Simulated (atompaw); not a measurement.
**PBEsol PAW (atompaw) dataset for Pa, scalar-relativistic all-electron reference.**

* Element: protactinium
* Generator: atompaw 4.2.0.5
* Type: PAW
* Functional: PBEsol
* Relativity: scalar-relativistic
* Frozen core: [Xe] 4f14 5d10 6s2
* Valence charge: 11
* Reference configuration: 5f2 6p6 6d1 7s0 7p0 (charge +2)
* Partial waves: 7s (bound, empty): rc 3.00 bohr; 7s channel at 0.85 Ry: rc 2.85 bohr; 6p (bound): rc 3.00 bohr; 7p (bound, empty): rc 3.00 bohr; 6d (bound): rc 3.00 bohr; 6d channel at 0.05 Ry: rc 3.00 bohr; 5f (bound): rc 1.30 bohr; 5f channel at 3.85 Ry: rc 3.00 bohr
* Local potential: ultrasoft scheme with l = 4 at -0.5 Ry, radius 2.40 bohr
* Core correction: smooth core density matched at 2.00 bohr
* Augmentation charge: sinc compensation charge, radius 2.55 bohr; PAW radius 3.00 bohr; waves and projectors: custom polynom vanderbiltortho

All-electron outer shells of the reference configuration (PBEsol, scalar-relativistic, ld1.x):

```
shell  level (eV)  outermost node (bohr)  outermost maximum (bohr)
   5d     -105.91                   0.43                      0.82
   6s      -58.60                   0.80                      1.39
   6p      -35.22                   0.91                      1.65
   5f      -15.10                   0.45                      1.11
   7s      -14.54                   1.78                      3.24
   6d      -13.98                   1.10                      2.34
   7p       -9.84                   2.19                      4.16
```

**Question.** Does the generator finish with these settings?

**Answer.** Yes, a potential is produced.

**Question.** Estimate the cutoffs (Ry, on a coarse ladder) from which the occupation-weighted sum of valence levels, in a spherical-Bessel basis at the reference potential, stays within 10 and 1 mRy of its value at 400 Ry.

**Answer.** 70 Ry and 110 Ry.

**Question.** What does a ghost test show?

**Answer.** Ghost state, extra bound levels that the all-electron valence spectrum of the same l lacks: s at -64.4 eV. A true bound ghost makes a file unfit for plane-wave use.

**Question.** Is the overlap operator S = 1 + Σ q|β⟩⟨β| positive definite (Bessel basis up to 400 Ry)?

**Answer.** Yes: its lowest eigenvalue is 0.60 (f channel).

**Question.** Which valence shell sets the plane-wave cutoff?

**Answer.** 5f: its level needs 100 Ry to come within 1 mRy, against 10 Ry for 6p.

Time and hardware: the atompaw run behind this needed 7.7 s of wall time on one thread (processor not recorded).
